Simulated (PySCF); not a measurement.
Identify the unknown among the candidates.

All candidates are C8H10.

* Dipole: 0.69 D [PBE0/def2-SVPD]
* Polarisability: 96.8 au [PBE0/def2-SVPD]
* Triplet: lowest triplet excitation (Tamm–Dancoff): 3.18 eV [TDA PBE0/def2-SVPD]
* UV, first state: lowest singlet excitation: 5.63 eV (220 nm, f = 0.387) [TDDFT PBE0/def2-SVPD]
* Rotational structure: rotational constants A, B, C: 3.749, 1.129, 0.920 GHz [GFN2-xTB]

Gas-phase values; electronic properties from PySCF, density fitting. Levels stand in brackets. Isolated species at its GFN2-xTB geometry (one conformer only).

Task: Which candidate is it?
A. `C[C@H]1CC12C=CC=C2`
B. `C#CCCC(=C)C=C`
C. `C=CC#CC1CCC1`

Result: B. It is `C#CCCC(=C)C=C`. Numbering: `[CH:1]#[C:2][CH2:3][CH2:4][C:5](=[CH2:6])[CH:7]=[CH2:8]`. Its formula, C8H10, gives 4 degrees of unsaturation: 0 rings and 4 π bonds in the structure found. S1 is mainly HOMO→LUMO (weight 0.89); the largest Löwdin shares of the orbital it empties are 0.26 on a terminal =CH2 carbon, 0.22 on a terminal =CH2 carbon, 0.18 on the fully substituted alkene carbon and 0.15 on the alkene CH carbon, of the orbital it fills 0.24 on a terminal =CH2 carbon, 0.23 on a terminal =CH2 carbon, 0.16 on the fully substituted alkene carbon and 0.16 on the alkene CH carbon. The optimised geometry has point group C1 and is an asymmetric top.

The others, at the same levels:
- `C=CC#CC1CCC1` fails: its computed lowest singlet excitation is 5.07 eV (245 nm, f = 0.000) (against 5.63 eV), rotational constant A is 6.700 GHz (against 3.749 GHz) and smallest rotational constant is 0.806 GHz (against 0.920 GHz).
- `C[C@H]1CC12C=CC=C2` fails: its computed lowest singlet excitation is 4.78 eV (259 nm, f = 0.053) (against 5.63 eV), lowest triplet excitation (Tamm–Dancoff) is 2.97 eV (against 3.18 eV) and static isotropic polarisability is 89.4 au (against 96.8 au).

Each candidate is one conformer, not necessarily the lowest. Dipoles, sizes and rotational constants follow the conformer. The torsions of the flexible species, by atom-mapped SMILES:
- `[CH:1]#[C:2][CH2:3][CH2:4][C:5](=[CH2:6])[CH:7]=[CH2:8]`: C2–C3–C4–C5 -179°, C3–C4–C5–C6 100°, C4–C5–C7–C8 -3°

Timing: 3 timed runs behind this (TDDFT PBE0/def2-SVPD; inputs of 18 atoms) took 47 s to 3.4 min of wall time each, on one thread of Intel Xeon at 2.5 GHz (where recorded). Some hosts were shared with other jobs, which can slow a run.
